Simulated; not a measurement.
Gas-phase electronic energies from the program, PBE0-D4/def2-TZVP geometries. CCSD(T)/CBS is the MP2 limit (def2-TZVPP, def2-QZVPP) plus CCSD(T) − MP2 in def2-TZVPP, frozen cores. This one scheme is used for every species. DFT in def2-TZVPP. B3LYP here is the variant with VWN-RPA as its local correlation; programs differ in this. def2 core potentials past Kr. For Se, Zr outer-core shells are correlated without core-valence functions, which leaves a few kJ/mol of doubt a bond. Scalar relativity is left out up to krypton. One conformer a species, not always the lowest. Close contacts that the SMILES don't draw, and that count in the energies: H···Zr 2.72 Å in `C[Se][Zr]([F])([F])[Cl]`.

Consider the redistribution: `C[Se][Zr]([F])([F])[N](C)C` + `N[Si]Cl` → `C[Se][Zr]([F])([F])[Cl]` + `CN(C)[Si]N`.

```csv
level,ΔE (kJ/mol),difference from CCSD(T)/CBS
BLYP-D4,-37.1,5.5
B3LYP-D4,-40.5,2.1
BHLYP-D4,-44.9,-2.3
ωB97X-V,-44.9,-2.3
B2PLYP,-43.0,-0.4
PBE-QIDH,-47.1,-4.5
r2SCANh,-49.0,-6.4
CAM-B3LYP,-46.6,-4.0
HF/def2-SVP,-45.2,-2.6
MP2/def2-SVP,-35.2,7.4
CCSD(T)/def2-SVP,-33.5,9.1
MP2/def2-TZVPP,-42.6,0.0
SCS-MP2/def2-TZVPP,-41.6,1.0
HF/def2-QZVPP,-50.5,-7.9
SCS-MP2/def2-QZVPP,-42.8,-0.2
MP2/CBS(def2),-43.4,-0.8
CCSD(T)/CBS,-42.6,0
```

Largest T1 diagnostic among the species: 0.016.

Leaving LDA and LC-ωPBE aside and taking each functional with its dispersion term where it has one, the values, not all of them listed here, spread over 13.0 kJ/mol, from B97M-V to BLYP-D4. LDA lies −10.2 kJ/mol from PBE without D4. At CCSD(T), def2-SVP lies +9.1 kJ/mol from the extrapolated value and def2-TZVPP +0.8 kJ/mol.

CCSD(T)/CBS has its own doubt, a few kJ/mol and more with outer-core shells, so smaller differences from it don't rank the levels.

Wall times of runs on species here (5 to 17 atoms): BLYP-D4/def2-TZVPP single point (4 runs), 0.95 to 2.9 s each on 2 to 4 threads, plus one NVIDIA H100 GPU for 2 of the runs; CCSD(T)/def2-QZVPP single point, 6.5 min on 2 threads. They ran on AMD EPYC 7R13 or Arm Neoverse V1 (where recorded). Some hosts and some GPUs were shared, so the times are rough. The program was a development build.
